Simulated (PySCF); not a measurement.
```xyz
6

C     -0.4211     0.0071    -0.0135
N      0.9148     0.2520    -0.0678
H     -0.9813     0.8961    -0.3539
H     -0.6687    -0.8459    -0.6765
H     -0.7140    -0.2207     1.0309
H      1.8704    -0.0886     0.0808
```

Charge 1, multiplicity 3.

Q: Give the Mulliken and meta-Löwdin atomic charges from PBE-D3(BJ)/def2-TZVP // PBE0-D3(BJ)/def2-TZVP in PySCF.

A: 
```tsv
atom	Mulliken (e)	meta-Löwdin (e)
C1	-0.22	-0.22
N2	0.08	0.15
H3	0.26	0.24
H4	0.26	0.24
H5	0.26	0.24
H6	0.37	0.35
```
